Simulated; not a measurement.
Results of a calculation; reference values are marked as such.
All-electron atom: Tl III in [Xe] 4f14 5d10 6s1 (the NIST ground configuration).

Level of theory: Dirac Kohn-Sham, PBE, spin-unpolarised, spherical densities, point nucleus (a radial shooting solver on a logarithmic mesh with Libxc functionals).

Energy parts (eV):
total: -552061.93
kinetic: 639995.80
electron-nucleus: -1393916.16
Hartree: 212238.64
exchange-correlation: -10380.20

Orbitals (lengths in bohr, moments of r in powers of bohr; <r^-3> diverges for s and p1/2; r(max) is where P^2 peaks; r(90%) holds 90 % of the orbital's charge):
orbital  occ.  eigenvalue (eV)      <r^2>   r(max)  r(90%)  <r^-3>  small-component weight
1s1/2       2        -85508.49  0.0003686  0.01002  0.0299       -                9.53e-02
2s1/2       2        -15225.97   0.005545  0.05834   0.107       -                2.19e-02
2p1/2       2        -14613.56   0.003911  0.04279  0.0934       -                2.20e-02
2p3/2       4        -12547.54   0.005095  0.05039   0.105   22400                1.94e-02
3s1/2       2        -3647.452    0.03596   0.1642   0.261       -                7.36e-03
3p1/2       2        -3371.897    0.03273   0.1530   0.252       -                7.30e-03
3p3/2       4        -2912.574    0.03909   0.1684   0.275    5261                6.55e-03
3d3/2       4        -2459.087    0.02987   0.1309   0.248   921.9                6.44e-03
3d5/2       6        -2361.023    0.03160   0.1351   0.254   756.6                6.24e-03
4s1/2       2        -827.9485     0.1731   0.3694   0.562       -                2.52e-03
4p1/2       2        -709.3196     0.1760   0.3672   0.571       -                2.42e-03
4p3/2       4        -597.6512     0.2077   0.3985   0.620    1284                2.13e-03
4d3/2       4        -404.3909     0.2170   0.3903   0.646   203.4                1.93e-03
4d5/2       6        -383.5623     0.2281   0.3998   0.662   163.0                1.86e-03
4f5/2       6        -134.1225     0.2594   0.3558   0.740   35.23                1.49e-03
4f7/2       8        -129.5237     0.2667   0.3603   0.751   33.41                1.46e-03
5s1/2       2        -148.5305     0.8645   0.8090    1.25       -                6.61e-04
5p1/2       2        -108.7747      1.001   0.8505    1.36       -                5.74e-04
5p3/2       4         -88.5672      1.212   0.9287    1.50   228.2                4.83e-04
5d3/2       4         -34.5090      2.071    1.095    2.03   22.68                2.94e-04
5d5/2       6         -32.2562      2.229    1.129    2.11   17.60                2.74e-04
6s1/2       1         -25.3670      5.811    1.998    3.29       -                1.03e-04

The highest occupied level is 6s1/2 at -25.367 eV. The density falls to 0.001 e/bohr^3 at r = 3.61 bohr. For comparison, the ionisation energy in NIST's Atomic Spectra Database is 29.852 eV (measured). In exact Kohn-Sham theory the highest level is minus the ionisation energy, but local and semilocal functionals leave it too shallow, through self-interaction and a potential that decays too fast; potentials with the right tail come closer.

Beside tabulated values, note that spin-unpolarised runs miss the spin-polarisation part of the exchange energy of open shells.

Cost: the run behind this took 0.17 s of wall time on one thread of Arm Neoverse V2. The host was shared with other jobs, which can slow a run.
